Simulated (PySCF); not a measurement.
This PySCF input asks for the NMR shieldings of `CC([C@@H](CC)C)(C)C(=O)F`, C8H15FO; the geometry comes from GFN2-xTB.

```python
import basis_set_exchange as bse
import numpy as np
from pyscf import gto, dft
from pyscf.prop import nmr

atoms = """
C     2.747093   -0.340811    0.734313
C     1.457925   -0.649558   -0.019421
C     0.347880    0.376033    0.264660
C     0.605574    1.672126   -0.498866
C    -1.054259   -0.220436   -0.033737
C    -2.174223    0.728494    0.430394
C    -1.263507   -0.588058   -1.503196
C    -1.223159   -1.470050    0.788654
O    -1.560770   -2.554413    0.468075
F    -0.978218   -1.233328    2.116865
H     3.148887    0.627829    0.448823
H     2.569078   -0.338684    1.807410
H     3.498425   -1.095535    0.514523
H     1.666288   -0.676194   -1.090705
H     1.119733   -1.646183    0.276458
H     0.371475    0.605818    1.335854
H    -0.158478    2.414965   -0.289516
H     0.639681    1.493979   -1.570236
H     1.561902    2.088911   -0.195701
H    -1.999690    1.064470    1.449905
H    -2.225388    1.593946   -0.223724
H    -3.136278    0.220660    0.393144
H    -0.505748   -1.289355   -1.839904
H    -2.235032   -1.060405   -1.628231
H    -1.230127    0.299922   -2.126708
"""
names = dict.fromkeys(["C", "O", "F", "H"], "pcSseg-1")
basis = {el: gto.basis.parse(bse.get_basis(n, elements=[el], fmt="nwchem")) for el, n in names.items()}
mol = gto.M(atom=atoms, basis=basis, charge=0, verbose=0)
mf = dft.RKS(mol, xc="PBE0")
mf.grids.level = 2
mf.grids.alignment = dft.numint.BLKSIZE   # the property module wants whole blocks of grid points
mf.conv_tol = 1e-9
mf.kernel()

calc = nmr.RKS(mf)   # GIAO
C = mf.mo_coeff
Co = C[:, mf.mo_occ > 0]
resp = mf.gen_response(singlet=True, hermi=2)
def vind(x):   # induced exchange potential for any number of trial vectors
    d = np.einsum("pi,xij,qj->xpq", C, 2 * x.reshape(-1, C.shape[1], Co.shape[1]), Co, optimize=True)
    return np.einsum("xpq,pi,qj->xij", resp(d - d.transpose(0, 2, 1)), C, Co, optimize=True).ravel()
mo1, _ = nmr.rhf.solve_mo1(calc, with_cphf=vind)
sigma = calc.kernel(mo1)
for i, s in enumerate(sigma):   # ppm
    print("%2d %-2s %9.2f" % (i, mol.atom_pure_symbol(i), np.trace(s) / 3))
```

Question: Give the expected output.

Answer: 
```
 0 C     171.74
 1 C     154.56
 2 C     142.37
 3 C     173.82
 4 C     137.28
 5 C     159.65
 6 C     168.57
 7 C       7.98
 8 O    -116.13
 9 F     145.30
10 H      30.57
11 H      30.86
12 H      30.50
13 H      30.60
14 H      30.39
15 H      30.04
16 H      30.65
17 H      31.31
18 H      30.39
19 H      30.33
20 H      30.36
21 H      30.49
22 H      30.48
23 H      30.43
24 H      31.00
```

These numbers come from an equivalent density-fitted implementation of the same equations, which agrees with the script to about 0.01 ppm for H and up to a few tenths of a ppm for heavy atoms, so last digits may differ.

Question: Turn these shieldings into chemical shifts. Chemical shifts δ = σref − σ; ¹³C (σ = 186.93 ppm), ¹H (σ = 31.72 ppm) vs TMS; ¹⁷O (σ = 336.08 ppm) against H2O; ¹⁹F (σ = 170.95 ppm) vs CFCl3, all at this level.

Answer: Averaging equivalent atoms: C 7: 178.9; C 4: 49.6; C 2: 44.6; C 1: 32.4; C 5: 27.3; C 6: 18.4; C 0: 15.2; C 3: 13.1; O 8: 452.2; F 9: 25.6; H 15: 1.68; H 19/20/21: 1.32; H 14: 1.32; H 13: 1.12; H 22/23/24: 1.08; H 10/11/12: 1.08; H 16/17/18: 0.94 ppm. Unscaled 19F shifts against computed CFCl3 carry errors that often reach 10 to 50 ppm. Unscaled 17O shifts of doubly bonded oxygen tend to come out too high, by tens of ppm or more. Experimental scales use liquid or dissolved standards, which lie at an offset from isolated H2O (liquid H2O: subtract about 36 ppm).

Size and cost of the density-fitted run: 245 basis functions, about 2.7 core-minutes.
